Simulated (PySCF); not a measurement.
The aim was a calculation of H4F4Ga2N2, singlet, at a GFN2-xTB geometry (such geometries of metal compounds can be far from the true shape) with WB97X/STO-3G run with PySCF.

Input for PySCF:
```python
from pyscf import gto, scf, dft

mol = gto.Mole()
mol.atom = '''
Ga
Ga 1 2.758060
N  2 1.991636 1 46.178778
H  3 1.021708 2 115.395897 1 117.103792
H  3 1.021708 4 107.058565 2 -129.961310
F  1 1.731882 3 110.224151 4 130.321576
F  1 1.731882 6 120.097720 3 129.743975
N  1 1.991636 6 110.224151 7 129.743976
H  8 1.021708 1 115.395896 6 -130.321576
H  8 1.021708 9 107.058565 1 -129.961310
F  2 1.731882 2 110.224151 4 -130.321576
F  2 1.731882 11 120.097720 8 129.743975
'''
mol.basis = 'sto-3g'
mol.verbose = 3
mol.build()

mf = dft.RKS(mol)
mf.xc = 'wb97x'
mf.kernel()
```

Output, abridged:

```
site-packages/pyscf/lib/linalg_helper.py:1407: UserWarning: site-packages/pyscf/scf/addons.py:379: matrix a is not strictly positive definite
  warnings.warn('%s:%s: matrix a is not strictly positive definite' %
Traceback (most recent call last):
  File "site-packages/pyscf/lib/linalg_helper.py", line 1401, in cho_solve
  File "site-packages/scipy/linalg/_basic.py", line 300, in solve
  File "site-packages/scipy/linalg/_basic.py", line 84, in _format_emit_errors_warnings
numpy.linalg.LinAlgError: A singular matrix detected: slice(s) [0] are singular.

During handling of the above exception, another exception occurred:

Traceback (most recent call last):
  File "input.py", line 24, in <module>
  File "<string>", line 2, in kernel
  File "site-packages/pyscf/scf/hf.py", line 2099, in scf
  File "site-packages/pyscf/scf/hf.py", line 127, in kernel
  File "site-packages/pyscf/scf/hf.py", line 2491, in get_init_guess
  File "site-packages/pyscf/scf/hf.py", line 2047, in get_init_guess
  File "site-packages/pyscf/scf/hf.py", line 1948, in init_guess_by_minao
  File "site-packages/pyscf/scf/hf.py", line 483, in init_guess_by_minao
  File "site-packages/pyscf/scf/addons.py", line 379, in project_mo_nr2nr
  File "site-packages/pyscf/lib/linalg_helper.py", line 1409, in cho_solve
  File "site-packages/scipy/linalg/_basic.py", line 300, in solve
  File "site-packages/scipy/linalg/_basic.py", line 84, in _format_emit_errors_warnings
numpy.linalg.LinAlgError: A singular matrix detected: slice(s) [0] are singular.
```

**Question.** Why isn't this the intended calculation, and what should change?

**Answer.** Row 11 names one atom for both the bond and the angle. The run stops with an error: `numpy.linalg.LinAlgError: A singular matrix detected: slice(s) [0] are singular.`. Mend: name two different atoms.
```diff
 H  8 1.021708 9 107.058565 1 -129.961310
-F  2 1.731882 2 110.224151 4 -130.321576
+F  2 1.731882 3 110.224151 4 -130.321576
 F  2 1.731882 11 120.097720 8 129.743975
```
The mended run converges to -4308.66617 Eh.
